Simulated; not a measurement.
Isomers of C$_{4}$H$_{16}$F$_{2}$FeN$_{4}$⁺ (sextet), relaxed with PBE-D4/def2-SVP; total energies from the program at RPA@PBE/def2-TZVP.

| isomer | description | energy (Eh) |
| --- | --- | --- |
| A | trans-[FeF2(en)2]+ (C4H16F2FeN4⁺) | -1843.80581 |
| B | cis-[FeF2(en)2]+ (C4H16F2FeN4⁺) | -1843.79434 |

Correlated methods freeze 15 core orbitals; core or outer-core shells of Fe are correlated, in sets that lack core-valence functions.

Problem. Work out the relative energies (1 Eh = 2625.5 kJ/mol) and the Boltzmann populations at 800 K from electronic energies alone (R = 8.314 J/mol/K).

Solution. ΔE: A 0.0, B 30.1 kJ/mol. RT = 6.65 kJ/mol. Factors exp(−ΔE/RT): A 1, B 0.0108; sum 1.011. Populations: A 98.9 %, B 1.1 %. Zero-point energy, vibrational entropy and symmetry numbers are left out and can shift these; an error of 4 kJ/mol changes a ratio by a factor of 1.8. Over the other density-functional and correlated levels in def2 sets, the gap between A and B ranges from 17 to 39 kJ/mol.

Cost: of two timed runs behind this (inputs of 27 atoms), the shorter took 9.5 s of wall time and the longer 14 s, on one NVIDIA H100 GPU, with 2 threads of AMD EPYC 7R13. The hosts and some GPUs were shared, and the program was a development build.
